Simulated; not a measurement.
Reactions of F$_{2}$H$_{4}$HfN$_{2}$ (`[NH2][Hf]([NH2])([F])[F]`).

Computed with an electronic-structure code on PBE0-D4/def2-TZVP structures; ΔE is electronic, products minus reactants. CBS: MP2 limit from def2 TZ/QZ plus the TZ coupled-cluster correction, frozen cores. This one scheme is used for every species. Functionals use def2-TZVPP. Elements past krypton have def2 core potentials. For Hf outer-core shells are correlated without core-valence functions, which leaves a few kJ/mol of doubt a bond. Each species was taken in one conformer, which may not be the lowest.

```
                                                                         reaction  ωB97M-V (kJ/mol)  B2PLYP (kJ/mol)  LDA (SPW92) (kJ/mol)  CCSD(T)/CBS(def2) (kJ/mol)
                `[NH2][Hf]([NH2])([F])[F]` + H–F → `[NH2][Hf]([F])([F])[F]` + NH₃              -119             -121                  -112                        -111
             `[NH2][Hf]([NH2])([F])[F]` + HCl → `[NH2][Hf]([NH2])([F])[Cl]` + H–F                15               16                    15                           7
            `[NH2][Hf]([NH2])([F])[F]` + NH₃ → `[NH2][Hf]([NH2])([NH2])[F]` + H–F               123              125                   117                         113
`[NH2][Hf]([NH2])([F])[F]` + dimethylamine → `C[N](C)[Hf]([NH2])([NH2])[F]` + H–F               122              123                   111                         107
               `[NH2][Hf]([NH2])([F])[F]` + HCl → `[NH2][Hf]([F])([F])[Cl]` + NH₃              -103             -104                   -97                        -102
```

Largest T1 diagnostic: 0.016, for `[NH2][Hf]([F])([F])[F]`.

Wall times of runs on species here (2 to 17 atoms): PBE0-D4/def2-TZVPP single point (10 runs), 0.15 to 5.5 s each on 2 to 4 threads, plus one NVIDIA H100 GPU for one of the runs; PBE0-D4/def2-TZVP vibrational analysis (9 runs), 1.2 s to 5.2 min each on 2 to 4 threads. They ran on various AMD EPYC and Arm Neoverse processors (where recorded). Some hosts and some GPUs were shared, so the times are rough. The program was a development build.
